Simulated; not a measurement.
Kinetic energies: the exact non-interacting value of the Kohn-Sham orbitals and orbital-free approximations, in hartree. Species: Cs4+ [Kr] 4d10 5s2 5p3; Rb4+ [Ar] 3d10 4s2 4p3; Ba [Xe] 6s2; Re+ [Xe] 4f14 5d5 6s1; As4+ [Ar] 3d10 4s1. All-electron calculation, non-relativistic Kohn-Sham, PBE, spin-polarised, spherical densities, point nucleus. Program: a radial shooting solver on a logarithmic mesh with Libxc functionals. Every spin shell is full or empty, so the densities are truly spherical. Functionals are evaluated on that one density, not self-consistently.

functional         Cs4+     Rb4+       Ba      Re+     As4+
exact           7549.71  2933.74  7883.04  15784.0  2230.34
Thomas-Fermi     7159.3   2762.7   7476.8    15035   2094.2
von Weizsacker   3044.1   1351.0   3157.3   5715.1   1068.0
TF + vW           10203   4113.8    10634    20750   3162.3
TF + vW/9        7497.5   2912.9   7827.6    15670   2212.9
LC94             7553.2   2935.1   7885.8    15782   2229.8
APBEK            7556.8   2937.2   7889.5    15786   2231.6
revAPBEK         7569.6   2943.5   7902.7    15809   2236.7
Perdew 92        7498.2   2913.1   7828.3    15671   2213.1
Thakkar          7502.6   2919.6   7832.4    15659   2219.0
Pearson          7480.8   2902.8   7810.8    15644   2204.1
LKT              8946.7   3568.7   9328.9    18355   2734.9
PG1              8645.3   3435.4   9016.1    17788   2629.8
DePristo-Kress   7540.1   2931.6   7871.9    15749   2227.5
Ernzerhof        7517.4   2922.9   7848.0    15704   2221.2

Cost: 5 timed runs behind this took 0.16 to 0.28 s of wall time each (median 0.21 s), on one thread of Arm Neoverse V2. The hosts were shared with other jobs.
